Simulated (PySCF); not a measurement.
Fill in the blanks.

Compound: Au(NCMe)Cl, C₂H₃AuClN (singlet state).
SMILES: `CC#[N]->[Au][Cl]`

```json
{"property": "point group", "level": "PBE0-D3(BJ)/def2-SVP", "value": "C3v"}
{"property": "rotational constants A, B, C", "level": "PBE0-D3(BJ)/def2-SVP", "value": "156.087, 0.758, 0.758 GHz"}
{"property": "dipole moment", "level": "CAM-B3LYP/def2-SVPD", "value": "11.31 D"}
{"property": "HOMO energy", "level": "CAM-B3LYP/def2-SVPD", "value": "-8.33 eV"}
{"property": "LUMO energy", "level": "CAM-B3LYP/def2-SVPD", "value": "0.07 eV"}
{"property": "lowest singlet excitation", "level": "TDDFT CAM-B3LYP/def2-SVPD", "value": "5.58 eV (222 nm, f = 0.000)"}
{"property": "strongest line among the 10 lowest singlet transitions", "level": "TDDFT CAM-B3LYP/def2-SVPD", "value": "S8 at 6.16 eV (201 nm, f = 0.224)"}
{"property": "lowest triplet excitation (Tamm–Dancoff)", "level": "TDA CAM-B3LYP/def2-SVPD", "value": "?"}
{"property": "static isotropic polarisability", "level": "CAM-B3LYP/def2-SVPD", "value": "?"}
{"property": "13C chemical shifts (computed TMS as zero) by class", "level": "GIAO KT2/pcSseg-1 (def2-TZVP on Au)", "value": "?"}
{"property": "1H chemical shifts (computed TMS as zero) by class", "level": "GIAO KT2/pcSseg-1 (def2-TZVP on Au)", "value": "2.17 (3 H) ppm"}
```

Electronic properties: PySCF, gas phase, density fitting. Isolated species at its PBE0-D3(BJ)/def2-SVP geometry, gas phase. Atoms past krypton carry effective core potentials; spin–orbit coupling is left out. Atoms bound to Au lack the heavy atom's spin–orbit term in their shielding, so their NMR values are less reliable.

Give the 13C chemical shifts (computed TMS as zero) by class.

96.1 (1 C), 1.9 (1 C) ppm.

Give the lowest triplet excitation (Tamm–Dancoff).

5.22 eV.

Give the static isotropic polarisability.

80.3 au.

The dipole matches unit charges of opposite sign 2.36 Å apart (1 e·Å = 4.8032 D). The rotational constants are those of a prolate symmetric top. The 10 singlets span 5.58 to 6.67 eV, and their oscillator strengths add up to 0.32.

Wall time of the runs with 8 atoms in the input: KT2/pcSseg-1 Au:def2-TZVP NMR shielding, 20 s; TDDFT CAM-B3LYP/def2-SVPD, 24 s; PBE0-D3(BJ)/def2-SVP geometry optimisation, 31 s. They ran on one thread (processor not recorded). This isn't a like-for-like benchmark.
